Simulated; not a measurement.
Reactions of Ge4H14Si2 (`[GeH3][SiH2][GeH2][SiH2][GeH2][GeH3]`).

Program: an electronic-structure code. Geometries: PBE0-D4/def2-TZVP. ΔE: electronic, gas phase. CCSD(T)/CBS is the MP2 limit (def2-TZVPP, def2-QZVPP) plus CCSD(T) − MP2 in def2-TZVPP, frozen cores. This one scheme is used for every species. For Ga, Ge outer-core shells are correlated without core-valence functions, which leaves a few kJ/mol of doubt a bond. Scalar relativity is left out up to krypton. Each species was taken in one conformer, which may not be the lowest. Close contacts that the SMILES don't draw, and that count in the energies: Ga···O 2.32 Å in `C[CH](O)[GaH2]`; O···Ga 2.40 Å in `C[CH]([GaH2])O[SiH2][GeH3]`.

Task: Order these by ΔE at CCSD(T)/CBS, lowest first. (Estimate.)
A. `[GeH3][SiH2][GeH2][SiH2][GeH2][GeH3]` + H₂O → `O[SiH2][GeH3]` + `[GeH3][SiH2][GeH2][GeH3]`
B. `[GeH3][SiH2][GeH2][SiH2][GeH2][GeH3]` + `[SiH3][SiH3]` → `[SiH3][SiH2][SiH2][GeH2][SiH2][GeH3]` + `[GeH3][GeH3]`
C. `[GeH3][SiH2][GeH2][SiH2][GeH2][GeH3]` → `[SiH3][GeH2][SiH2][GeH2][GeH3]` + `[GeH2]`
D. `[GeH3][SiH2][GeH2][SiH2][GeH2][GeH3]` + `C[CH](O)[GaH2]` → `C[CH]([GaH2])O[SiH2][GeH3]` + `[GeH3][SiH2][GeH2][GeH3]`

Result: D (-47.9 kJ/mol), A (-38.4 kJ/mol), B (+17.6 kJ/mol), C (+197.1 kJ/mol).

Largest T1 diagnostic: 0.013, for `C[CH](O)[GaH2]`.

Wall-clock times of runs on species here: PBE0-D4/def2-TZVP vibrational analysis (7 runs), 0.8 s to 5.2 min each. They ran on 2 to 3 threads of AMD EPYC 7R13 (where recorded), plus one NVIDIA H100 GPU for 2 of the runs. Some shared hosts and GPUs; development build.
